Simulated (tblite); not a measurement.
Compound: C5H6NOP.
Cartesian coordinates in Å at the GFN2-xTB level; atoms count from 1:
```
atom  x, y, z in Å
C1    -2.366    0.556    0.173
O2    -1.610   -0.634    0.051
C3    -0.283   -0.489   -0.118
C4     0.451   -1.670   -0.233
P5     2.158   -1.716   -0.452
C6     2.478   -0.005   -0.465
C7     1.498    0.949   -0.324
N8     0.201    0.741   -0.160
H9    -3.399    0.240    0.303
H10   -2.265    1.171   -0.724
H11   -2.033    1.138    1.035
H12   -0.100   -2.599   -0.178
H13    3.503    0.316   -0.591
H14    1.767    2.001   -0.342
```

All values are computed: GFN2-xTB (tblite) harmonic vibrations without scaling, gas phase. Against measured fundamentals such values can be off by several per cent, at times by over 20. One conformer, not necessarily the lowest.

Harmonic wavenumbers (cm⁻¹): 102.6, 135.9, 189.4, 215.8, 260.2, 392.2, 425.5, 438.5, 544.6, 675.2, 747.4, 764.4, 810.6, 849.5, 903.9, 906.9, 980.2, 1054.8, 1123.0, 1123.8, 1154.9, 1189.1, 1281.1, 1313.7, 1359.8, 1394.7, 1443.5, 1455.7, 1470.9, 1549.5, 2966.0, 2981.0, 3009.8, 3031.3, 3058.9, 3067.9.

A = 4153, B = 1283, C = 986.4 MHz; mass 127.019 u (most abundant isotopes); point group Cs, symmetry number 1.

What is the zero-point energy?

Half the sum of the wavenumbers: 22186 cm⁻¹ = 63.43 kcal/mol.

Give the ideal-gas entropy at 350 K and 1 bar in the rigid-rotor, harmonic-oscillator model (classical rotation).

Translation 41.25, rotation 28.98, vibration 21.22: S = 91.5 cal/(mol K).

And Cp and H(350 K) − H(0)?

Cp = 33.80 cal/(mol K), of which vibrations give 25.86 (their classical limit is 36 R = 71.5); H(350 K) − H(0) = 7.04 kcal/mol without the zero-point energy, 4.26 from vibrations.

How do the functions run with temperature in this model?

```
T (K)  S (cal/(mol K))  Cp (cal/(mol K))  H − H(0) (kcal/mol)  G − H(0) (kcal/mol)  ln q(vib)
  100             63.8              14.4                 1.04                -5.34       0.56
  200             76.2              22.0                 2.86               -12.37       2.02
  300             86.6              29.9                 5.45               -20.52       3.69
  500            105.3              43.9                12.91               -39.74       7.22
  800            129.0              56.8                28.22               -75.02      12.54
 1000            142.3              62.0                40.13              -102.18      15.88
```

q(vib) and H(0) count from the zero-point level.

Blend soft modes into free rotors: weight 1/[1 + (100 cm⁻¹/ν̃)⁴] for the oscillator and the rest for a rotor with moment μB/(μ + B), μ = h/(8π²ν), B = 10⁻⁴⁴ kg m². What vibrational entropy results?

20.77 cal/(mol K) in place of 21.22, which changes −T·S at 350 K by +0.16 kcal/mol.

Hindered rotation and anharmonicity are outside this model. Other conformers, if any are populated, would add a mixing term that is left out.
